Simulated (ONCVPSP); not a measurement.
**Fm: ONCV pseudisation with PBE, scalar-relativistic reference atom.**

| Quantity | Value |
| --- | --- |
| Element | fermium |
| Generator | ONCVPSP 4.0.1 |
| Type | optimised norm-conserving Vanderbilt (ONCV) |
| Functional | PBE |
| Relativity | scalar-relativistic |
| Frozen core | [Xe] 4f14 5d10 |
| Valence charge | 22 |
| Reference configuration | 5f12 6s2 6p6 7s1 (charge +1) |
| Partial waves | 6s+7s: rc 2.30 bohr, ncon 3, nbas 7, qcut 6.3 1/bohr, 2 projectors; 6p: rc 2.70 bohr, ncon 5, nbas 8, qcut 8.8 1/bohr, 2 projectors, debl 2.8 Ha; d scattering state at 0.23 Ha: rc 2.10 bohr, ncon 4, nbas 7, qcut 5 1/bohr, 2 projectors, debl 1 Ha; 5f: rc 1.45 bohr, ncon 4, nbas 9, qcut 13.6 1/bohr, 2 projectors, debl 2.5 Ha |
| Local potential | polynomial inside 1.40 bohr (lpopt 5, dvloc0 0 Ha) |
| Core correction | none |

In the d channel the program set the typed energies aside and used 0.050, 1.050 Ha.

Poles of the logarithmic derivatives, all-electron (AE) and pseudo (PS). s: poles at -2.4, 2.6 (AE) and -2.4, 0.6, 2.6 (PS) Ha. p: poles at -1.0, 2.3 (AE) and -1.0, 2.3 (PS) Ha. d: poles at 1.4 (AE) and 1.4 (PS) Ha. f: poles at 0.5 (AE) and 0.5 (PS) Ha. Test radii: s 2.33, p 2.74, d 2.13, f 1.47 bohr.

* Cutoffs needed: 65 Ha and 73 Ha (the cutoffs (Ha) at which the residual kinetic energy of the hardest occupied pseudo-wave falls to 1 and 0.1 mHa per electron)
* Ghost test: no bound ghost flagged; GHOST(+) flagged for s at 17.3 eV, p at 144.2 eV
* Largest excitation error: +41 meV (all-electron minus pseudo) for 5f11 6s2 6p6 7s0, out of 4 test configurations

Run time: the ONCVPSP run behind this took 8.4 s (wall time) on one thread (processor not recorded).
